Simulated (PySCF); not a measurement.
# Electric field gradients of `[Br][AlH][NH]C`, CH$_{5}$AlBrN

Atoms are numbered as in `[CH3:1][NH:2][AlH:3][Br:4]` (H(Xn): hydrogen on atom n).

Calculated values (PySCF integrals, density fitting): field gradients with picture change, PBE0/pcJ-1 (dyall-v2z on Br, pcJ-1 with s functions decontracted on Al), two-component X2C with spin–orbit coupling (screened-nuclear two-electron part), isolated molecule, Gaussian nuclear model, structure from PBE0-D3(BJ)/def2-SVP.

Quadrupole moments (barn): 79Br 0.313, 27Al 0.1466, 14N 0.02044. With this set bromine couplings come out about 5 to 10 % above microwave values.

**Question.** Give Vzz, the asymmetry η and eQq/h.

**Answer.** 
```
nucleus  atoms  Vzz (au)     η  eQq/h (MHz)
   79Br    Br4     3.187  0.20        234.4
   27Al    Al3     0.910  0.74         31.4
    14N     N2    -0.803  0.70        -3.86
```

**Question.** Where would the pure NQR of 79Br at Br4 lie?

**Answer.** I = 3/2: ν = ½|eQq/h|(1 + η²/3)^½ = 118 MHz, an estimate for the free molecule; solids mostly lie some per cent lower.

**Question.** What do the heavy atoms' gradients become without picture change, and without relativity?

**Answer.** 
```json
{"atoms": "Br4", "with picture change": "3.187", "without": "3.291", "non-relativistic": "2.951"}
```

Vzz in au. Without picture change the untransformed operator acts on decoupled orbitals, whose amplitude near the nucleus is too large.

Run times: of two timed runs behind this (inputs of 9 atoms), the shorter took 30 s of wall time and the longer 1.7 min, on one thread of Arm Neoverse V1. The hosts were shared with other jobs, which can slow a run.
